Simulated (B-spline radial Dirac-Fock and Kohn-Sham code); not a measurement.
# Photoemission from Cm⁶⁺ at 2600 eV, detector at θ = 30°, φ = 0°

System: curium as Cm⁶⁺, configuration [Rn] 5f4. Calculated with a B-spline atomic structure program, using Dirac-Hartree-Slater photoionisation with a Latter tail; cross sections with all multipoles, angular parameters from the dipole term and its interference with E2. Thresholds are orbital energies of the model. For linearly polarised light dσ/dΩ = σ/(4π) [1 + β P₂(cos θ) + (δ + γ cos²θ) sin θ cos φ], with θ from the polarisation vector and φ the angle between the beam and the projection of the electron momentum on the plane normal to the polarisation. The dipole factor is 1 + βP₂ and the non-dipole term is the rest of the bracket. Open shells are filled statistically over j.

```
subshell  threshold (eV)  σ (kb)     β      γ       δ  dipole factor  non-dipole term  dσ/dΩ (kb/sr)
      4s          1750.6    13.8  1.53   1.01   0.003          1.956           +0.379           2.56
   4p1/2          1579.8    14.8  1.25   0.80   0.030          1.784           +0.315           2.48
   4p3/2          1280.2    52.4  1.27   0.35   0.012          1.792           +0.135           8.04
   4d3/2          1005.5    71.8  1.07  -0.03   0.009          1.667           -0.007           9.49
   4d5/2           950.8     103  1.25  -0.06   0.010          1.783           -0.016           14.5
   4f5/2           587.8    74.8  1.06   0.25   0.097          1.661           +0.141           10.7
   4f7/2           572.8    93.5  1.05   0.27   0.097          1.659           +0.150           13.5
      5s           469.0    4.75  1.64   0.67  -0.001          2.023           +0.251          0.860
   5p1/2           399.3    4.95  1.58   0.46  -0.014          1.989           +0.166          0.850
   5p3/2           323.1    14.5  1.49   0.17  -0.007          1.930           +0.060           2.29
   5d3/2           219.0    15.2  1.28  -0.05   0.011          1.802           -0.012           2.17
   5d5/2           207.3    21.4  1.40  -0.04   0.010          1.877           -0.010           3.18
   5f5/2           91.38    2.59  1.13   0.31   0.090          1.705           +0.163          0.385
   5f7/2           89.45    3.22  1.11   0.34   0.091          1.696           +0.172          0.479
      6s           135.0    1.18  1.66   0.61  -0.002          2.035           +0.226          0.213
   6p1/2           111.9    1.12  1.63   0.39  -0.016          2.017           +0.138          0.193
   6p3/2           95.81    3.09  1.53   0.14  -0.008          1.953           +0.048          0.492
```
